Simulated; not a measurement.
Q: Charge is removed step by step from the 4d (averaged over the sub-levels emptied) level of neutral technetium, starting from [Kr] 4d5 5s2. Code: a radial shooting solver on a logarithmic mesh with Libxc functionals. Model: Dirac Kohn-Sham, LDA (Slater exchange, Perdew-Wang correlation), spin-unpolarised, spherical densities, finite nucleus; open shells are shared between the two j in proportion to 2j + 1; Fermi nuclear charge, rms radius 4.4112 fm. At the starting occupation the eigenvalue is -6.813 eV. Estimate the energy to remove one whole electron from this level, the eigenvalue at the end, and how far E(n) bends from a straight line.

A: Delta-SCF 11.801 eV; final eigenvalue -17.125 eV; the deviation from the straight line is -1.291 eV at 0.5 electron removed, the largest on the grid computed. Slater's transition state (half an electron removed) gives 11.718 eV. Integrating minus the eigenvalue over the occupation (Janak's theorem) gives 11.801 eV. The mean slope of the eigenvalue, de/dn, is 10.3 eV per electron.

Run times: 9 timed runs behind this needed 0.12 to 0.13 s of wall time each (median 0.12 s), on one thread (processor not recorded).
